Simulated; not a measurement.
## Reading a saddle point

A first-order saddle point of C₂H₇NSi, closed shell, PBE0-D4/def2-TZVP, with one imaginary mode of 1978i cm⁻¹:

```
11
angstrom
H -0.1604 1.7113 -1.0832
C 1.0642 0.8699 -0.7176
C -0.1167 0.2404 -0.1993
Si -0.2443 -1.4016 0.7182
N -1.1009 1.0613 -0.4808
H 1.4014 1.6726 -0.0604
H 1.8878 0.2825 -1.1176
H 0.3177 -1.2271 2.0816
H -1.6519 -1.8696 0.8188
H 0.5645 -2.3930 -0.0328
H -1.9616 1.0533 0.0731
```

Computed with an electronic-structure code (basis: def2-TZVPP and def2-QZVPP); correlated methods freeze the cores. Extrapolation: Hartree–Fock as exp(−7.88 √X), correlation as X^−2.97.

(1) Which contacts change along the imaginary mode, and what lies on either side? (Judge from chemistry; the calculation decides.)

(2) Which side is lower, and how far does the saddle lie above each? (To be estimated.)

No T1 diagnostic of these runs exceeds 0.017.

Answers

(1) Computed: The step is C₂H₇NSi (CC(=N)[SiH3]) → C₂H₇NSi (C=C(N)[SiH3]). Shortening one way: H1–N5; lengthening the same way: H1–C2.
```tsv
pair	one side (Å)	saddle (Å)	other side (Å)
H1–N5	2.49	1.29	1.01
H1–C2	1.09	1.53	2.59
```

(2) The calculation gives: The side with H1–C2 short is lower by 0.66 kcal/mol; the saddle lies 65.33 kcal/mol above it and 64.67 kcal/mol above the other (CCSD(T) at an estimated basis limit (MP2 extrapolated from triple and quadruple zeta, plus CCSD(T) − MP2 in triple zeta); electronic energies).

For scale, one of the runs: CCSD(T)/def2-TZVPP, 233 basis functions, launched by `dft run in.yaml --threads 4 --pin off --events-out ev --progress --plain --max-ram 9574MiB`. The run took 83 s on 4 CPU threads of an Arm Neoverse V1 (shared host), with 4.1 GiB of host memory at its peak.
